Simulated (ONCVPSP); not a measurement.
## Scattering properties, ONCV potential for antimony (Sb)

- Element: Sb (Z = 51)
- Generator: ONCVPSP 4.0.1
- Type: optimised norm-conserving Vanderbilt (ONCV)
- Functional: LDA (Perdew-Wang 92)
- Relativity: scalar-relativistic
- Frozen core: [Kr] 4d10
- Valence charge: 5
- Reference configuration: 5s1 5p4
- Partial waves: 5s: rc 1.85 bohr, ncon 3, nbas 8, qcut 3.2 1/bohr, 1 projector; 5p: rc 3.14 bohr, ncon 5, nbas 9, qcut 4 1/bohr, 1 projector
- Local potential: polynomial inside 1.30 bohr (lpopt 5, dvloc0 0 Ha)
- Core correction: polynomial model core, fcfact 0.7

The phase is arctan(r·R′/R) of the radial function R(r), unwrapped; energies in Ha, scanned from -2 to 5 Ha. A pole is an energy at which the radial function vanishes at the test radius. The pseudo phase is shifted by a multiple of π to meet the all-electron one at the reference energy, and phase errors are pseudo minus all-electron; the curves can meet again beyond the range given. Levels narrower than the energy grid can be missing from the lists of poles.

| channel | radius (bohr) | reference energy (Ha) | poles, all-electron | poles, pseudo | unbroken range about the reference energy with phases within 0.05 rad | phase error 1 Ha above the reference energy (rad) |
| --- | --- | --- | --- | --- | --- | --- |
| s | 1.88 | -0.51 | 2.09 | 1.63 | below 1.7 | -0.012 |
| p | 3.19 | -0.20 | 0.16, 2.72 | -0.46, 0.17, 2.67 | -0.4 to 0.9 | +0.035 |

Note: ghosts flagged at negative energy: s at -121.5 eV, p at -12.5 eV; no localised positive-energy state flagged. A true bound ghost makes a file unfit for plane-wave use.

Phases in the p channel:

```csv
E (Ha),all-electron,pseudo
-1.98,1.366,4.508
-1.80,1.351,4.493
-1.62,1.333,4.474
-1.44,1.310,4.450
-1.26,1.278,4.418
-1.08,1.232,4.371
-0.90,1.159,4.296
-0.72,1.020,4.150
-0.54,0.667,3.741
-0.36,-0.394,-0.362
-0.18,-1.194,-1.194
0.00,-1.454,-1.452
0.18,-1.583,-1.578
0.36,-1.678,-1.670
0.54,-1.773,-1.760
0.72,-1.906,-1.881
0.90,-2.168,-2.108
1.08,-2.887,-2.717
1.26,-3.894,-3.786
1.44,-4.291,-4.258
1.62,-4.451,-4.439
1.80,-4.537,-4.532
1.98,-4.591,-4.590
2.16,-4.631,-4.631
2.34,-4.661,-4.664
2.52,-4.687,-4.691
2.70,-4.710,-4.717
2.88,-4.732,-4.741
3.06,-4.755,-4.768
3.24,-4.779,-4.799
3.42,-4.808,-4.838
3.60,-4.844,-4.898
3.78,-4.896,-5.005
3.96,-4.983,-5.277
4.14,-5.167,-6.331
4.32,-5.742,-7.312
4.50,-6.966,-7.564
4.68,-7.436,-7.665
4.86,-7.595,-7.719
```

Cost: the ONCVPSP run behind this took 3 s (wall time) on one thread (processor not recorded).
